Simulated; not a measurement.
Reactions of `N#[C][Sn]([C]#N)([C]#N)[C]#N`.

Gas-phase electronic energies from the program, PBE0-D4/def2-TZVP geometries. CCSD(T)/CBS adds triple-zeta CCSD(T) − MP2 to the extrapolated MP2 energy (def2 sets, frozen cores). This one scheme is used for every species. DFT in def2-TZVPP. def2 core potentials past Kr. For Br, Se, Sn outer-core shells are correlated without core-valence functions, which leaves a few kJ/mol of doubt a bond. Scalar relativity is left out up to krypton. Each species was taken in one conformer, which may not be the lowest.

| reaction | HF/CBS(def2) (kJ/mol) | PBE0-D4 (kJ/mol) | ωB97X-V (kJ/mol) | CCSD/CBS(def2) (kJ/mol) |
| --- | --- | --- | --- | --- |
| `N#[C][Sn]([C]#N)([C]#N)[C]#N` + `C[SeH]` → `N#[C][SnH]([C]#N)[C]#N` + `N#CC[SeH]` | 6 | -3 | 4 | 12 |
| `N#[C][Sn]([C]#N)([C]#N)[C]#N` + `[SiH3]S` → `N#CS[SiH3]` + `N#[C][SnH]([C]#N)[C]#N` | 27 | 8 | 17 | 29 |
| `N#[C][Sn]([C]#N)([C]#N)[C]#N` + H₂O → `N#CO` + `N#[C][SnH]([C]#N)[C]#N` | 61 | 53 | 61 | 84 |
| `N#[C][Sn]([C]#N)([C]#N)[C]#N` + `OC(F)[SiH3]` → `N#COC(F)[SiH3]` + `N#[C][SnH]([C]#N)[C]#N` | 71 | 64 | 70 | 89 |
| `N#[C][Sn]([C]#N)([C]#N)[C]#N` + `FCBr` → `N#CC(F)Br` + `N#[C][SnH]([C]#N)[C]#N` | 38 | 23 | 28 | 38 |

(1) Give the CCSD(T)/CBS values in the same order. (Best estimate.)

Largest T1 diagnostic: 0.015, for `N#[C][Sn]([C]#N)([C]#N)[C]#N`.

Answers

(1) The program gave: 14, 28, 86, 90, 39 kJ/mol.

Wall-clock times of runs on species here (3 to 10 atoms): PBE0-D4/def2-TZVPP single point (12 runs), 0.2 to 15 s each on 2 to 4 threads, plus one NVIDIA H100 GPU for one of the runs; PBE0-D4/def2-TZVP vibrational analysis (10 runs), 0.8 s to 2.5 min each on 2 to 4 threads. They ran on various AMD EPYC, Arm Neoverse and Intel Xeon processors (where recorded). Some hosts and some GPUs were shared with other jobs. The program was a development build.
